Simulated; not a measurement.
Reactions of Ge₂H₆O₂, SMILES `[OH][GeH2][GeH2][OH]`.

Gas-phase electronic energies from the program, PBE0-D4/def2-TZVP geometries. CCSD(T)/CBS adds triple-zeta CCSD(T) − MP2 to the extrapolated MP2 energy (def2 sets, frozen cores). This one scheme is used for every species, atoms too. DFT in def2-TZVPP. No spin–orbit coupling; open shells (•) take unrestricted orbitals. Spin–orbit coupling would lower the free atoms: a little for O; clearly for Ge. Elements past krypton have def2 core potentials. Bonds to Ge, Se, Te are less sure, by a few kJ/mol each and by 10 to 20 or more in all where they break to atoms, as the def2 sets lack core-valence functions. Scalar relativity is left out up to krypton. One conformer a species, not always the lowest.

| reaction | CCSD(T)/CBS(def2) (kcal/mol) |
| --- | --- |
| `[OH][GeH2][GeH2][OH]` + `C[SeH]` → `C[Se][GeH2][OH]` + `[OH][GeH3]` | -11.8 |
| `[OH][GeH2][GeH2][OH]` + `N[SiH](O)Cl` → `[OH][GeH2][NH][SiH](O)Cl` + `[OH][GeH3]` | ? |
| `[OH][GeH2][GeH2][OH]` + `N[SiH3]` → `[OH][GeH2][NH][SiH3]` + `[OH][GeH3]` | ? |
| `[OH][GeH2][GeH2][OH]` + `SS` → `[OH][GeH2][S]S` + `[OH][GeH3]` | -9.1 |
| `[OH][GeH2][GeH2][OH]` → `[GeH2]` + `[OH][GeH2][OH]` | 40.3 |
| `[OH][GeH2][GeH2][OH]` + H₂Te → `[OH][GeH2][TeH]` + `[OH][GeH3]` | ? |
| `[OH][GeH2][GeH2][OH]` → 2 Ge• + 6 H• + 2 O• | 735.0 |
| `[OH][GeH2][GeH2][OH]` + H₂ → `[OH][GeH2][GeH3]` + H₂O | -2.3 |
| `[OH][GeH2][GeH2][OH]` + CH₃NH₂ → `C[NH][GeH2][OH]` + `[OH][GeH3]` | 0.0 |
| `[OH][GeH2][GeH2][OH]` + CH₃OH → `C[O][GeH2][OH]` + `[OH][GeH3]` | -4.3 |

(1) Fill in the missing values. (Estimate.)

Largest T1 diagnostic: 0.012, for `[OH][GeH2][S]S`.

## Answers

(1) Computed: `[OH][GeH2][GeH2][OH]` + `N[SiH](O)Cl` → `[OH][GeH2][NH][SiH](O)Cl` + `[OH][GeH3]`: -4.3 kcal/mol; `[OH][GeH2][GeH2][OH]` + `N[SiH3]` → `[OH][GeH2][NH][SiH3]` + `[OH][GeH3]`: -2.9 kcal/mol; `[OH][GeH2][GeH2][OH]` + H₂Te → `[OH][GeH2][TeH]` + `[OH][GeH3]`: -12.3 kcal/mol.

Wall-clock times of runs on species here (2 to 12 atoms): PBE0-D4/def2-TZVPP single point (21 runs), 0.05 to 4.1 s each on 2 to 4 threads, plus one NVIDIA H100 GPU for one of the runs; PBE0-D4/def2-TZVP vibrational analysis (17 runs), 0.15 s to 2.2 min each on 2 to 4 threads. They ran on various AMD EPYC, Arm Neoverse and Intel Xeon processors (where recorded). Some hosts and some GPUs were shared with other jobs. The program was a development build.
